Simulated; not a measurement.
The numbers below are computed, except where a source is named.
Species: Rg. Configuration: [Rn] 5f14 6d10 7s1 (a chosen configuration; the ground configuration is not known). Code: a radial shooting solver on a logarithmic mesh with Libxc functionals. Model: scalar-relativistic Kohn-Sham, PBE, spin-polarised, spherical densities, finite nucleus; open shells are filled with parallel spins first (spin-orbit coupling, left out, can overturn this in heavy ions); Fermi nuclear charge, rms radius 6.05 fm (estimated from 0.836 A^(1/3) + 0.57 fm); hard spherical wall at 3 bohr.

Radial electron density D(r) = 4 pi r^2 rho(r):

```
   r/bohr * D(r) (the largest magnitude, 230, reaches the edge; | marks zero)
   0.0012 |                 *
 0.001588 |                      *
 0.002101 |                            *
  0.00278 |                                  *
 0.003678 |                                      *
 0.004866 |                                         *
 0.006439 |                                        *
  0.00852 |                                     *
  0.01127 |                                  *
  0.01491 |                                   *
  0.01958 |                                          *
   0.0259 |                                                    *
  0.03427 |                                                      *
  0.04535 |                                               *
     0.06 |                                           *
  0.07939 |                                                    *
    0.105 |                                                    *
    0.139 |                                      *
   0.1839 |                                       *
   0.2433 |                                        *
   0.3219 |                       *
    0.426 |                *
   0.5591 |                *
   0.7398 |          *
   0.9788 |      *
    1.295 |   *
    1.714 |  *
    2.267 |*
```

D(r) has 5 maxima, at r = 0.00540, 0.0314, 0.0917, 0.216, 0.496 bohr, and minima at 0.0124, 0.0558, 0.157, 0.413 bohr, inside which lie 1.77, 10.48, 30.29, 62.83 electrons.

Time and hardware: the run behind this needed 0.33 s (wall time) on one thread (processor not recorded).
